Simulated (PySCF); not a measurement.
Gas-phase reaction: 3 Ga(CH3)3.NH3 ⇌ 3 GaH3.NH3 + C5H6 (cyclopentadiene) + 2 C2H6

Method: PySCF energies plus ideal-gas RRHO corrections (1 bar). † marks an energy on the PBE0/def2-TZVP geometry and frequencies; other levels use their own. MP2 freezes the core. All species are closed-shell singlets. Ga: all electrons, no relativistic terms. Adducts (Ga(CH3)3.NH3, GaH3.NH3) have no counterpoise correction, and HF, PBE, BLYP, B3LYP and PBE0 lack dispersion. GaH3.NH3: computed as isolated molecules; such fragments, hydroxides, amides, oligomers or adducts are transient or little studied in the gas. MP2 isn't extrapolated to the basis-set limit.

```json
[
 {"level": "BLYP/def2-TZVP†", "ΔH°(298 K), kJ": "___"},
 {"level": "M06-2X/def2-TZVP†", "ΔH°(298 K), kJ": "425"},
 {"level": "MP2/def2-TZVPP†", "ΔH°(298 K), kJ": "433"},
 {"level": "PBE/def2-SVP", "ΔH°(298 K), kJ": "295"},
 {"level": "PBE0/def2-SVP†", "ΔH°(298 K), kJ": "320"},
 {"level": "LDA/def2-TZVP†", "ΔH°(298 K), kJ": "___"},
 {"level": "ωB97X-V/def2-TZVP†", "ΔH°(298 K), kJ": "___"}
]
```

Question: Fill in the missing entries.

Answer: 
- BLYP/def2-TZVP†, ΔH°(298 K), kJ: 280
- LDA/def2-TZVP†, ΔH°(298 K), kJ: 377
- ωB97X-V/def2-TZVP†, ΔH°(298 K), kJ: 365
